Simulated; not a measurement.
Start from `[NH2][Ta]([NH2])(=[S])[Cl]` and change one atom or group to get `[NH2][Ta]([F])(=[S])[Cl]`.

PBE0-D4/def2-TZVP geometries, multiplicity 1. Each molecule was computed in one conformer, which needn't be the lowest.

Elements past krypton have def2 core potentials.

```tsv
property	`[NH2][Ta]([NH2])(=[S])[Cl]`
HOMO energy (ωB97M-V/def2-TZVPP) / eV	-9.59
LUMO energy (PBE/def2-TZVPP) / eV	-2.24
HOMO–LUMO gap (PBE/def2-TZVPP) / eV	4.10
HOMO energy (B3LYP/def2-TZVPP) / eV	-7.23
LUMO energy (B3LYP/def2-TZVPP) / eV	-1.64
HOMO–LUMO gap (ωB97M-V/def2-TZVPP) / eV	10.20
```

Problem. Give the same properties after the change, and the shifts. (An estimate is asked.)

Solution. Computed: 
```json
{"property": "HOMO energy (ωB97M-V/def2-TZVPP) / eV", "`[NH2][Ta]([F])(=[S])[Cl]`": "-9.94", "shift": "-0.35"}
{"property": "LUMO energy (PBE/def2-TZVPP) / eV", "`[NH2][Ta]([F])(=[S])[Cl]`": "-2.86", "shift": "-0.62"}
{"property": "HOMO–LUMO gap (PBE/def2-TZVPP) / eV", "`[NH2][Ta]([F])(=[S])[Cl]`": "3.81", "shift": "-0.29"}
{"property": "HOMO energy (B3LYP/def2-TZVPP) / eV", "`[NH2][Ta]([F])(=[S])[Cl]`": "-7.60", "shift": "-0.37"}
{"property": "LUMO energy (B3LYP/def2-TZVPP) / eV", "`[NH2][Ta]([F])(=[S])[Cl]`": "-2.27", "shift": "-0.63"}
{"property": "HOMO–LUMO gap (ωB97M-V/def2-TZVPP) / eV", "`[NH2][Ta]([F])(=[S])[Cl]`": "9.95", "shift": "-0.25"}
```

With PBE0 the HOMO falls by 0.37 eV and the LUMO falls by 0.63 eV, so the gap narrows by about 0.26 eV. PBE moves the HOMO by -0.33 eV and ωB97M-V by -0.35 eV. The zero-point energy changes by -59.9 kJ/mol with -6 modes.

B3LYP here is the variant with VWN-RPA as its local correlation; programs differ in this.

Wall-clock times of runs on species here (7 to 9 atoms): PBE0-D4/def2-TZVPP single point (2 runs), 1.1 to 2.4 s each; B97M-V/def2-TZVPP single point (2 runs), 2.7 to 4.8 s each; wB97M-V/def2-TZVPP single point (2 runs), 4.1 to 7 s each; PBE0-D4/def2-TZVP relaxation (2 runs), 11 to 19 s each; PBE0-D4/def2-TZVP vibrational analysis (2 runs), 39 to 83 s each. They ran on 4 threads of AMD EPYC 9R45 (where recorded). Some hosts were shared, so the times are rough. The program was a development build.
